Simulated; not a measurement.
Reactions of C₂H₅Cl₃HfSe, SMILES `CC[Se][Hf]([Cl])([Cl])[Cl]`.

Gas-phase electronic energies from the program, PBE0-D4/def2-TZVP geometries. CCSD(T)/CBS adds triple-zeta CCSD(T) − MP2 to the extrapolated MP2 energy (def2 sets, frozen cores). This one scheme is used for every species. DFT in def2-TZVPP. B3LYP here is the variant with VWN-RPA as its local correlation; programs differ in this. def2 core potentials past Kr. For Ga, Hf, Mo, Se, Te outer-core shells are correlated without core-valence functions, which leaves a few kJ/mol of doubt a bond. Scalar relativity is left out up to krypton. Each species was taken in one conformer, which may not be the lowest. Close contacts that the SMILES don't draw, and that count in the energies: H···Hf 2.67 Å in `CC[Se][Hf]([Cl])([Cl])[Cl]`.

```json
{"reaction": "`CC[Se][Hf]([Cl])([Cl])[Cl]` + `[OH][Ga]([F])[Cl]` → `CC[O][Ga]([F])[Cl]` + `[Cl][Hf]([Cl])([Cl])[SeH]`", "B3LYP-D4 (eV)": "0.39", "HF/CBS(def2) (eV)": "0.18", "CCSD(T)/CBS(def2) (eV)": "0.50"}
{"reaction": "`CC[Se][Hf]([Cl])([Cl])[Cl]` + `CBF` → `CC[Se]BF` + `[CH3][Hf]([Cl])([Cl])[Cl]`", "B3LYP-D4 (eV)": "0.74", "HF/CBS(def2) (eV)": "0.69", "CCSD(T)/CBS(def2) (eV)": "0.76"}
{"reaction": "`CC[Se][Hf]([Cl])([Cl])[Cl]` + `C[SiH3]` → `C[Se][Hf]([Cl])([Cl])[Cl]` + `CC[SiH3]`", "B3LYP-D4 (eV)": "0.18", "HF/CBS(def2) (eV)": "0.12", "CCSD(T)/CBS(def2) (eV)": "0.20"}
{"reaction": "`CC[Se][Hf]([Cl])([Cl])[Cl]` + `C[N](C)[Mo]([OH])(=[S])=[S]` → `C[O][Mo](=[S])(=[S])[N](C)C` + `C[Se][Hf]([Cl])([Cl])[Cl]`", "B3LYP-D4 (eV)": "0.42", "HF/CBS(def2) (eV)": "0.35", "CCSD(T)/CBS(def2) (eV)": "0.52"}
{"reaction": "`CC[Se][Hf]([Cl])([Cl])[Cl]` + `CC(N)=O` → `[Cl][Hf]([Cl])([Cl])[SeH]` + `CCCC(N)=O`", "B3LYP-D4 (eV)": "0.02", "HF/CBS(def2) (eV)": "-0.20", "CCSD(T)/CBS(def2) (eV)": "0.02"}
{"reaction": "`CC[Se][Hf]([Cl])([Cl])[Cl]` + `C=C=CO` → `C=C=COC` + `C[Se][Hf]([Cl])([Cl])[Cl]`", "B3LYP-D4 (eV)": "0.41", "HF/CBS(def2) (eV)": "0.34", "CCSD(T)/CBS(def2) (eV)": "0.48"}
{"reaction": "`CC[Se][Hf]([Cl])([Cl])[Cl]` + `OB(O)F` → `CC[Se]B(O)O` + `[F][Hf]([Cl])([Cl])[Cl]`", "B3LYP-D4 (eV)": "0.06", "HF/CBS(def2) (eV)": "0.08", "CCSD(T)/CBS(def2) (eV)": "0.14"}
{"reaction": "`CC[Se][Hf]([Cl])([Cl])[Cl]` + `C=CF` → `C=C[Se]CC` + `[F][Hf]([Cl])([Cl])[Cl]`", "B3LYP-D4 (eV)": "-1.22", "HF/CBS(def2) (eV)": "-1.26", "CCSD(T)/CBS(def2) (eV)": "-1.18"}
{"reaction": "`CC[Se][Hf]([Cl])([Cl])[Cl]` + `C=CC[TeH]` → `C=CC[Te][Hf]([Cl])([Cl])[Cl]` + `CC[SeH]`", "B3LYP-D4 (eV)": "-0.13", "HF/CBS(def2) (eV)": "-0.03", "CCSD(T)/CBS(def2) (eV)": "-0.23"}
{"reaction": "`CC[Se][Hf]([Cl])([Cl])[Cl]` + `C#C[SiH3]` → `C#[C][Hf]([Cl])([Cl])[Cl]` + `CC[Se][SiH3]`", "B3LYP-D4 (eV)": "0.49", "HF/CBS(def2) (eV)": "0.32", "CCSD(T)/CBS(def2) (eV)": "0.53"}
```

Largest T1 diagnostic: 0.023, for `C[N](C)[Mo]([OH])(=[S])=[S]`.

Wall times of runs on species here (5 to 17 atoms): PBE0-D4/def2-TZVPP single point (27 runs), 0.7 to 67 s each on 2 to 4 threads, plus one NVIDIA H100 GPU for 8 of the runs; B3LYP-D4/def2-TZVPP single point (27 runs), 0.9 s to 2.8 min each on 2 to 4 threads, plus one NVIDIA H100 GPU for 8 of the runs; PBE0-D4/def2-TZVP relaxation (27 runs), 2.9 s to 4.8 min each on 2 to 4 threads, plus one NVIDIA H100 GPU for 9 of the runs; CCSD(T)/def2-TZVPP single point (27 runs), 3.9 s to 5.1 min each on 2 to 4 threads, plus one NVIDIA H100 GPU for 9 of the runs; PBE0-D4/def2-TZVP vibrational analysis (21 runs), 18 s to 4.4 min each on 2 to 4 threads, plus one NVIDIA H100 GPU for 5 of the runs. They ran on various AMD EPYC, Arm Neoverse and Intel Xeon processors (where recorded). Some hosts and some GPUs were shared, so the times are rough. The program was a development build.
